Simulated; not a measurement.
Ideal-gas functions of H4OSiTe, SMILES `O[SiH2][TeH]` at 500 K and 1 bar, from a frequency run at PBE0-D4/def2-TZVP.

Molar mass 175.72 g/mol, point group C1 (symmetry number 1), electronic degeneracy 1, moments of inertia 29.865, 285.326, 303.112 u Å². Harmonic wavenumbers (cm⁻¹, unscaled): 121, 151, 244, 343, 443, 617, 740, 815, 870, 919, 942, 2157, 2224, 2264, 3916.

Use S(trans) = R[1.5 ln M + 2.5 ln T − 1.1517]; rotational temperatures θ = 24.2544 K / I; S(rot) = R[ln(√π/σ · √(T³/θAθBθC)) + 1.5]; for each mode x = 1.438777 ν̃/T, S = R[x/(eˣ − 1) − ln(1 − e⁻ˣ)] and H = RT x/(eˣ − 1); 1 cm⁻¹ = 0.0119627 kJ/mol; R = 8.31446 J/(mol·K).

Problem. By hand: the entropy, in J/(mol·K).

Solution. Translation 184.1. Rotation: θ = 0.8121, 0.085, 0.08 K, giving 116.4. Vibration, mode by mode: 17.13, 15.31, 11.42, 8.75, 6.84, 4.55, 3.44, 2.90, 2.56, 2.29, 2.18, 0.12, 0.10, 0.09, 0.00, in all 77.7. Electronic 0.0. Sum 378.2 J/(mol·K).

Problem. By hand: H − E and G − E in kJ/mol, counted from the electronic energy.

Solution. Zero-point energy ½ × 16766 × 0.0119627 = 100.3; thermal vibration 20.6; translation, rotation and pV give 4 RT = 16.6. H − E = 137.5 kJ/mol, and G − E = 137.5 − 500 × 378.2/1000 = -51.6 kJ/mol.

Vibration gives 21 % of the entropy, 17.1 J/(mol·K) of it from the mode under 150 cm⁻¹: soft modes count most, and the harmonic formula is weakest for them. The sum counts one conformer and one mirror image; others add a mixing term.

Wall times of runs on this molecule (7 atoms): PBE0-D4/def2-TZVP relaxation, 32 s; PBE0-D4/def2-TZVP vibrational analysis, 88 s. They ran on 2 threads of Arm Neoverse V1. The hosts were shared, and the program was a development build.
